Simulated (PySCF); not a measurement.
# Gd(CH3)3 relaxed at several levels

Computed with PySCF 2.14.0, def2-SVP on the ligands, density fitting, scalar-relativistic core potentials, no spin-orbit coupling, vacuum. Each row is relaxed at its own level from the same template. Distances are means of the shortest metal–ligand contacts, charges and spins Mulliken's; removal energies are rigid, with the ligand's formal charge and no counterpoise, so too large; for an anion taken off a cation in vacuum most of it is the attraction of opposite charges, and multiply charged cations can part far more cheaply with an electron moved from ligand to metal. lcecp potentials hold a fixed number of 4f electrons in the core, out of states, spins and gaps.

```json
{"level": "BP86", "basis on the metal": "lcecp-1-SVP with ECP53", "point group": "C3", "M–CH3 (Å)": "2.390", "charge on M (e)": "0.90", "dipole (D)": "4.32", "removal of one CH3 (eV)": "9.30", "strongest infrared band, degenerate modes summed (cm⁻¹)": "–", "unstable modes (below −25 cm⁻¹)": "3 (soft)"}
{"level": "TPSS", "basis on the metal": "lcecp-1-SVP with ECP53", "point group": "C3", "M–CH3 (Å)": "2.407", "charge on M (e)": "1.06", "dipole (D)": "4.38", "removal of one CH3 (eV)": "9.30", "strongest infrared band, degenerate modes summed (cm⁻¹)": "–", "unstable modes (below −25 cm⁻¹)": "not given"}
```

**Question.** What does the calculation give for PBE0, lcecp-1-SVP with ECP53?

**Answer.** point group: C3, M–CH3 (Å): 2.386, charge on M (e): 1.11, dipole (D): 4.47, removal of one CH3 (eV): 9.38, strongest infrared band, degenerate modes summed (cm⁻¹): 402, unstable modes (below −25 cm⁻¹): 0.
```xyz
13

Gd    0.0000    0.0000   -0.8428
C     2.2160    0.0014    0.0405
H     3.0055    0.3069   -0.6750
H     2.2893    0.7023    0.8948
H     2.5075   -0.9952    0.4246
C    -1.1092    1.9184    0.0405
H    -1.7686    2.4493   -0.6750
H    -1.7529    1.6314    0.8948
H    -0.3919    2.6691    0.4246
C    -1.1068   -1.9198    0.0405
H    -1.2369   -2.7563   -0.6750
H    -0.5364   -2.3337    0.8948
H    -2.1156   -1.6740    0.4246
```

Members with unstable modes aren't minima as they stand: saddle points kept by symmetry or, where the modes are soft, flat surfaces and noise. Moved off a saddle point of the template and relaxed again: BP86, PBE0, TPSS. One start shape was tried for each, so a minimum needn't be the lowest isomer.

Run times: 11 timed runs behind this (inputs of 13 atoms) needed 1.3 s to 4 min of wall time each (median 83 s), on 2 threads of various Arm Neoverse and Intel Xeon processors. The hosts were shared with other jobs.
